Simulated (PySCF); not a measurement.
ClHg (SMILES [Cl][Hg]), doublet, geometry from GFN2-xTB (such geometries of metal compounds can be far from the true shape) (the spin is typed, not shown lowest) (core potentials on Cl, Hg).

PySCF was given this input:
```python
from pyscf import gto, scf, dft

mol = gto.M(
    atom='''
Hg   -0.000000   -0.000000   -0.460009
Cl    0.000000    0.000000    2.164750
''',
    basis='lanl2dz',
    ecp={'Cl': 'lanl2dz', 'Hg': 'lanl2dz'},
    charge=0,
    spin=1,
    verbose=4,
)

mf = dft.UKS(mol)
mf.xc = 'tpss'
mf = mf.density_fit(auxbasis='def2-universal-jkfit')
mf.kernel()
mf.analyze()
```

**Question.** What does this run give for the dipole moment, total energy, nuclear repulsion energy, <S^2>?

**Answer.** 
The dipole moment is 4.09 D and the total energy is -57.825569 Ha. The nuclear repulsion energy is 16.9352 Eh. The <S^2> comes out as 0.752.

These values belong to the state on which the SCF converged, which isn't shown to be the lowest.
